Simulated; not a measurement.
Start from `NB1B[SiH2]1` and change one atom or group to get `B1B[SiH2]1`.

PBE0-D4/def2-TZVP geometries, multiplicity 1. Each molecule was computed in one conformer, which needn't be the lowest.

```json
{"property": "size of the dipole moment (PBE/def2-TZVPP) / D", "`NB1B[SiH2]1`": "3.71"}
{"property": "LUMO energy (B3LYP/def2-TZVPP) / eV", "`NB1B[SiH2]1`": "-1.76"}
{"property": "HOMO energy (ωB97M-V/def2-TZVPP) / eV", "`NB1B[SiH2]1`": "-7.86"}
{"property": "LUMO energy (ωB97M-V/def2-TZVPP) / eV", "`NB1B[SiH2]1`": "0.23"}
{"property": "HOMO–LUMO gap (PBE/def2-TZVPP) / eV", "`NB1B[SiH2]1`": "2.79"}
{"property": "size of the dipole moment (B3LYP/def2-TZVPP) / D", "`NB1B[SiH2]1`": "3.69"}
```

Problem. Give the same properties after the change, and the shifts. (Estimate.)

Solution. The program gave:
```csv
property,`B1B[SiH2]1`,shift
size of the dipole moment (PBE/def2-TZVPP) / D,1.58,-2.13
LUMO energy (B3LYP/def2-TZVPP) / eV,-2.07,-0.31
HOMO energy (ωB97M-V/def2-TZVPP) / eV,-8.99,-1.13
LUMO energy (ωB97M-V/def2-TZVPP) / eV,-0.06,-0.29
HOMO–LUMO gap (PBE/def2-TZVPP) / eV,3.43,0.64
size of the dipole moment (B3LYP/def2-TZVPP) / D,1.54,-2.15
```

With PBE0 the HOMO falls by 1.05 eV and the LUMO falls by 0.32 eV, so the gap widens by about 0.73 eV. PBE moves the HOMO by -1.01 eV and ωB97M-V by -1.13 eV. The zero-point energy changes by -50.9 kJ/mol with -6 modes. Dipoles are sizes alone; their direction can turn.

B3LYP here is the variant with VWN-RPA as its local correlation; programs differ in this.

Wall times of runs on species here (7 to 9 atoms): PBE0-D4/def2-TZVPP single point (2 runs), 1.6 to 2.4 s each; B97M-V/def2-TZVPP single point (2 runs), 5.5 to 8 s each; wB97M-V/def2-TZVPP single point (2 runs), 6 to 10 s each; PBE0-D4/def2-TZVP relaxation (2 runs), 7.5 to 30 s each; PBE0-D4/def2-TZVP vibrational analysis (2 runs), 36 to 89 s each. They ran on 2 threads of Arm Neoverse V2. The hosts were shared, so the times are rough. The program was a development build.
